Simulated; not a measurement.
Species: V. Configuration: [Ar] 3d1 4s2 4d2 (not the ground configuration).

All-electron calculation, non-relativistic Kohn-Sham, r2SCAN, spin-polarised, spherical densities, point nucleus; open shells are filled with parallel spins first; meta-GGA in the generalised Kohn-Sham scheme. Program: a radial shooting solver on a logarithmic mesh with Libxc functionals.

Energy parts (hartree):
part                       energy
total                  -942.76524
kinetic                 941.97702
electron-nucleus      -2219.70115
Hartree                 379.20833
exchange-correlation    -44.24943

Orbitals (lengths in bohr, moments of r in powers of bohr):
orbital,occ.,eigenvalue (hartree),<r^2>
1s down,1,-197.2625,0.006037
1s up,1,-197.2621,0.006037
2s up,1,-23.00958,0.1137
2s down,1,-22.98513,0.1135
2p up,3,-19.48721,0.09310
2p down,3,-19.46862,0.09289
3s up,1,-3.38283,0.9978
3s down,1,-3.32161,1.002
3p up,3,-2.39221,1.120
3p down,3,-2.33144,1.127
3d up,1,-0.84772,1.586
3d down,0,-0.78778,1.632
4s up,1,-0.44790,8.444
4s down,1,-0.43175,8.245
4p up,0,-0.25927,12.13
4p down,0,-0.22966,10.82
5s up,0,-0.06615,57.93
4d up,2,-0.04485,40.38

The highest occupied level is 4d up at -1.220 eV. The configuration is held as typed, so some empty levels lie below it. Summed over all electrons, <r^2> = 108.6 bohr^2, which gives a Langevin (diamagnetic) susceptibility term of -86 x 10^-6 cm^3/mol.

The run behind this took 0.14 s (wall time) on one thread (processor not recorded).
